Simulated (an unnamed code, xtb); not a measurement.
# Two isomers of C3H9BClP

We compare I, `C=C[B@@H-]([PH3+])CCl`, a singlet, with II, `C=CC[B@@H-]([PH3+])Cl`, a singlet. Both are isolated molecules in the gas phase, relaxed with r2SCAN-D4/def2-SVP; the shapes shown needn't be the lowest conformers.

I (Å):

| atom | x (Å) | y (Å) | z (Å) |
| --- | --- | --- | --- |
| C | -1.3038 | 0.0465 | 2.7769 |
| C | -1.0591 | 0.6660 | 1.6093 |
| C | -2.1404 | -1.3287 | 0.0908 |
| B | -1.3460 | 0.0752 | 0.1501 |
| Cl | -1.9915 | -2.1293 | -1.5488 |
| P | 0.4454 | -0.2550 | -0.6441 |
| H | -1.7168 | -0.9694 | 2.8198 |
| H | -1.1241 | 0.5277 | 3.7461 |
| H | -0.6560 | 1.6897 | 1.6783 |
| H | -1.7652 | 0.9147 | -0.6427 |
| H | 0.5806 | -0.4094 | -2.0435 |
| H | 1.3745 | 0.7879 | -0.4048 |
| H | 1.1969 | -1.3640 | -0.1774 |
| H | -1.7835 | -2.0853 | 0.8068 |
| H | -3.2181 | -1.1863 | 0.2626 |

II (Å):

```xyz
15

C     1.4102    0.6549   -2.3656
C     0.1514    0.5971   -1.9094
C    -0.8140   -0.5291   -2.1069
B    -0.7752   -1.6072   -0.9038
Cl   -2.2733   -2.7284   -0.8157
P    -0.9021   -0.6991    0.8726
H     2.0642    1.5028   -2.1409
H     1.8238   -0.1458   -2.9897
H    -0.2070    1.4371   -1.2912
H    -1.8408   -0.1409   -2.2303
H    -0.5722   -1.0890   -3.0277
H     0.2713   -2.2225   -0.7852
H    -2.0639    0.0734    1.1242
H     0.1121    0.1887    1.3177
H    -0.9571   -1.6109    1.9509
```

**Question.** Estimate E(II) − E(I) at the level CCSD(T)/def2-SVP + ΔMP2/def2-TZVPP.

**Answer.** Calculated at CCSD(T)/def2-SVP + ΔMP2/def2-TZVPP: E(II) − E(I) = −0.952 eV, so structure II lies lower.

How the difference moves with the method:

| level | geometry | E(II) − E(I) (eV) | departure from the last row (eV) | job, with rough time for the two |
| --- | --- | --- | --- | --- |
| r2SCAN-D4/def2-SVP | r2SCAN-D4/def2-SVP | −1.073 | −0.121 | optimisation, 69 s |
| HF/def2-SVP | r2SCAN-D4/def2-SVP | −1.137 | −0.185 | part of the CCSD(T) run |
| MP2/def2-SVP | r2SCAN-D4/def2-SVP | −1.123 | −0.171 | part of the CCSD(T) run |
| CCSD(T)/def2-SVP | r2SCAN-D4/def2-SVP | −1.071 | −0.119 | single point |
| CCSD(T)/def2-SVP + ΔMP2/def2-TZVPP | r2SCAN-D4/def2-SVP | −0.952 |  | single point, 50 s |

As drawn, II has 1 C–C, 1 B–Cl in place of 1 C–B, 1 C–Cl.

None of the levels shown reverses the order. The largest departure from CCSD(T)/def2-SVP + ΔMP2/def2-TZVPP is that of HF/def2-SVP, 0.185 eV. Levels run at GFN2-xTB geometries aren't shown. The last row adds to CCSD(T) the change of the MP2 difference between the two basis sets, here +0.119 eV.

With thermal terms from frequencies at re-optimised GFN2-xTB minima (ideal gas, soft modes damped towards free rotors, one conformer each, 298.15 K, 1 atm): the zero-point term adds +0.017 eV; ΔH is −0.936 and ΔG −0.935 eV.

The correlated steps freeze 14 core orbitals. Run with the unnamed code, xtb 6.7.1; the last row on 4 threads of Arm Neoverse V1 on a shared host.

Wall time of the runs with 15 atoms in the input: unnamed code (10 runs), 0.18 to 39 s each. They ran on 4 threads of Arm Neoverse V1. The machines were shared with other jobs. The unnamed code was a development build.
